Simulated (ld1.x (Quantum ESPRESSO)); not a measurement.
LDA (PZ) TM dataset for Re, scalar-relativistic all-electron reference.

| Quantity | Value |
| --- | --- |
| Element | Re (Z = 75) |
| Generator | ld1.x (Quantum ESPRESSO) 7.5 |
| Type | norm-conserving Troullier–Martins (Kleinman–Bylander form) |
| Functional | LDA (PZ) |
| Relativity | scalar-relativistic |
| Frozen core | [Kr] 4d10 |
| Valence charge | 29 |
| Reference configuration | 4f14 5s2 5p6 5d5.5 6s1.5 6p0 |
| Partial waves | 5s (bound): rc 1.20 bohr; 5p (bound): rc 1.80 bohr; 4f (bound): rc 0.90 bohr; 5d (bound): rc 2.10 bohr |
| Local potential | the d channel |
| Core correction | none |

Occupied shells without a wave of their own: 6s. They enter only through the test configuration that unscreens the potential.

All-electron outer shells of the reference configuration (LDA (PZ), scalar-relativistic, ld1.x):

```tsv
shell	level (eV)	outermost node (bohr)	outermost maximum (bohr)
4p	-445.43	0.23	0.43
4d	-254.04	0.21	0.44
5s	-84.40	0.52	0.93
5p	-46.17	0.56	1.06
4f	-41.46	–	0.41
6s	-5.84	1.24	2.57
5d	-4.86	0.62	1.43
6p	-1.30	1.49	3.70
```

Does this generation succeed?

No. ld1.x (Quantum ESPRESSO) 7.5 stopped with "run_pseudo: Errors in PS-KS equation": the pseudo-atom solver did not find the valence states with the expected number of nodes, which is the usual sign of a ghost state. Before that it printed "Warning: n=2, l=0 expected 1 nodes, found 2".

The calculation behind this lasted 1.2 s of wall time on one thread (processor not recorded).
